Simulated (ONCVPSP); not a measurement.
Pseudopotentials across the periodic table

Generated with ld1.x 7.5 (TM, RRKJ, ultrasoft, PAW), atompaw 4.2 or ONCVPSP 4.0.1. The cutoff is in Ry: for ld1.x and atompaw files where the sum of valence levels is converged to 10 mRy in a Bessel basis, for ONCV files where the hardest occupied wave has 1 mHa per electron of residual kinetic energy. The error is the largest all-electron minus pseudo excitation energy over each file’s own four to seven test configurations (ionisations up to +4, promotions, holes and added fractions of an electron), all of which were solved. The labels leave out finer settings (local radius, basis sizes, second energies), which also bear on the numbers. Spin-polarised tests are not counted. The rows are a selection from randomly drawn settings: files with unsolved tests, undetermined cutoffs or missed reference levels are left out.

A true bound ghost makes a file unfit for plane-wave use even where its test errors are small: the radial tests pick states by their node count and pass the ghost by.

| element | potential | cutoff (Ry) | largest error (meV) | bound ghosts |
| --- | --- | --- | --- | --- |
| Cl | ONCV, BLYP, scalar-relativistic, rc 1.35/1.50 (sp), local s, core correction no, reference 3s2 3p5, qcut 5.7/6.5, projectors 0/1 | 32 | +85 | none |
| Gd | ONCV, LDA (Perdew-Wang 92), scalar-relativistic, rc 2.15/1.86/2.15 (spd), local smoothed, core correction no, reference 5s2 5p6 5d1 6s1.75, qcut 5.8/4.3/4.4, projectors 3/2/2 | 26 | +5.3 | none |
| Re | ONCV, PBEsol, scalar-relativistic, rc 1.90/1.50/2.20 (spd), local smoothed, core correction yes, reference 5s2 5p6 5d5 6s2, qcut 5.6/10.6/7.2, projectors 2/2/3 | 70 | -23 | none |
| Hg | ONCV, PBEsol, scalar-relativistic, rc 1.65/1.10/2.15/0.65 (spdf), local f, core correction yes, reference 4f14 5s2 5p6 5d10 6s2, qcut 7.7/7.5/5.9/31.8, projectors 2/1/2/0 | 752 | -194 | s, p, d |
| Tl | ONCV, PBE, scalar-relativistic, rc 1.20/1.30/2.00 (spd), local smoothed, core correction no, reference 5s2 5p6 5d10 6s1, qcut 8.6/8.5/6.9, projectors 2/2/3 | 64 | +610 | s |
| Pa | ONCV, PBE, scalar-relativistic, rc 2.75/2.75/4.00/2.00 (spdf), local smoothed, core correction yes, reference 5f2 6s2 6p6 6d1.5 7s1.5, qcut 3.4/4.8/4.5/8.4, projectors 2/2/2/1 | 55 | -25 | none |

Problem. Fill in the row for Zn: ONCV, PBE, scalar-relativistic, rc 1.30/0.95/1.20 (spd), local smoothed, core correction yes, reference 3s2 3p6 3d10 4s2, qcut 12.1/12.4/14, projectors 2/2/1.

Solution. cutoff 149 Ry, largest error -22 meV, bound ghosts: none.

Problem. Fill in the row for Nd: ONCV, PBE, scalar-relativistic, rc 2.60/2.40/3.55/2.40 (spdf), local f, core correction yes, reference 5s2 5p6 5d1 6s1.5 6p0.5, qcut 4.9/5.5/4.2/4.1, projectors 2/2/2/0.

Solution. cutoff 15 Ry, largest error -152 meV, bound ghosts: s, p.

Problem. Fill in the row for Br: ONCV, PW91, scalar-relativistic, rc 0.90/1.00/1.00 (spd), local smoothed, core correction yes, reference 3s2 3p6 3d10 4s2 4p3, qcut 10.3/13.3/18, projectors 2/3/2.

Solution. cutoff 243 Ry, largest error +6.0 meV, bound ghosts: none.

Timing: 9 timed runs behind this took 1.5 to 7.3 s of wall time each (median 5.1 s), on one thread (processor not recorded).
